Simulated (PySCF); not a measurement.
B(H)2(Cl)(OH2) (BClH₄O), SMILES BCl.O (of its parts, which are bonded in the computed structure), neutral, multiplicity 1. Coordinates come from a B3LYP-D3(BJ)/def2-TZVP optimisation.

Method: B3LYP-D3(BJ)/def2-TZVP in PySCF 2.14.0.

Harmonic wavenumbers (cm⁻¹): 152, 273, 461, 617, 666, 766, 886, 1042, 1124, 1199, 1641, 2561, 2645, 3702, 3784. Rotational constants (GHz): 26.39, 5.108, 4.537; symmetry number 1.

Work out the zero-point energy and the ideal-gas rigid-rotor harmonic-oscillator thermochemistry at 298.15 K and 1 atm.

ZPE = ½ Σ hcν = ½ × 21519 cm⁻¹ = 128.71 kJ/mol. H − E(el) = 143.47 kJ/mol. Entropy in J/(mol K): translation 161.05, rotation 99.49, vibration 26.47, total 287.01. G − E(el) = 57.90 kJ/mol. Cp = 70.61 J/(mol K).
